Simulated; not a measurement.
Species: Te+. Configuration: [Kr] 4d10 5s2 5p3.

Method: Dirac Kohn-Sham, RPBE, spin-unpolarised, spherical densities, point nucleus; open shells are shared between the two j in proportion to 2j + 1; computed with a radial shooting solver on a logarithmic mesh with Libxc functionals.

Energy parts (hartree):
part                        energy
total                  -6796.78490
kinetic                 7188.38720
electron-nucleus      -16494.32248
Hartree                 2685.28924
exchange-correlation    -176.13887

Orbitals (lengths in bohr, moments of r in powers of bohr; <r^-3> diverges for s and p1/2; r(max) is where P^2 peaks):
orbital	occ.	eigenvalue (hartree)	<r^2>	<r^-3>	r(max)
1s1/2	2	-1161.928	0.001048	-	0.01793
2s1/2	2	-178.4065	0.01687	-	0.1015
2p1/2	2	-167.1488	0.01250	-	0.07795
2p3/2	4	-157.0626	0.01379	4905	0.08266
3s1/2	2	-35.77443	0.1185	-	0.2928
3p1/2	2	-31.15022	0.1133	-	0.2792
3p3/2	4	-29.26997	0.1215	933.8	0.2897
3d3/2	4	-21.12503	0.1029	148.5	0.2361
3d5/2	6	-20.73188	0.1053	137.8	0.2392
4s1/2	2	-6.36981	0.6610	-	0.7015
4p1/2	2	-4.78139	0.7329	-	0.7220
4p3/2	4	-4.42514	0.7858	177.1	0.7463
4d3/2	4	-1.89266	1.090	20.86	0.8062
4d5/2	6	-1.83873	1.118	19.15	0.8149
5s1/2	2	-0.85812	4.673	-	1.781
5p1/2	1	-0.52405	6.679	-	2.055
5p3/2	2	-0.49021	7.235	16.70	2.136

The highest occupied level is 5p3/2 at -13.339 eV. Summed over all electrons, <r^2> = 49.60 bohr^2, which gives a Langevin (diamagnetic) susceptibility term of -39.3 x 10^-6 cm^3/mol.

Timing: the run behind this took 0.17 s (wall time) on one thread (processor not recorded).
